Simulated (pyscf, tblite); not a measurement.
# Routes from •H₂C–CH₂–Cl

Candidate steps break at most two bonds and form at most two. Each was searched with GFN2-xTB (tblite) first. Single points on ωB97X-D3(BJ)/def2-SVP structures (PySCF, gas phase). Correlated levels are frozen-core, on RHF or UHF. ΔMP2 is the change of the MP2 total energy from the triple- to the quadruple-zeta basis. Energies: CCSD(T)/def2-TZVPP + ΔMP2(QZVPP), kcal/mol, from the reactant's lowest minimum found, doublet surface.

```json
[
 {"products": "•H₂C–CH₂–Cl", "type": "group migration", "ΔE‡": "11.2", "ΔE": "0.0", "ΔG‡ 298 K": "11.5", "ΔG‡ 900 K": "13.2", "ν‡ (cm⁻¹)": "86i"},
 {"products": "H₃C–CH•–Cl", "type": "hydrogen shift", "ΔE‡": "43.6", "ΔE": "-4.0", "ΔG‡ 298 K": "40.7", "ΔG‡ 900 K": "41.1", "ν‡ (cm⁻¹)": "2028i"}
]
```

Candidates for which no direct saddle was found, with how the search ended (this doesn't prove that none exists):
- H₂C=CH₂ + Cl: saddle found joins the same species on both sides
- :HC–CH₂–Cl + H: products over 85 kcal/mol up at GFN2-xTB; not searched further

Plain bond fissions and candidates not yet searched are not listed, and one of them may be faster. Each barrier is that of the saddle found; lower ones may exist. The CCSD(T) − MP2 part came from the unnamed code, without density fitting, on the same reference.
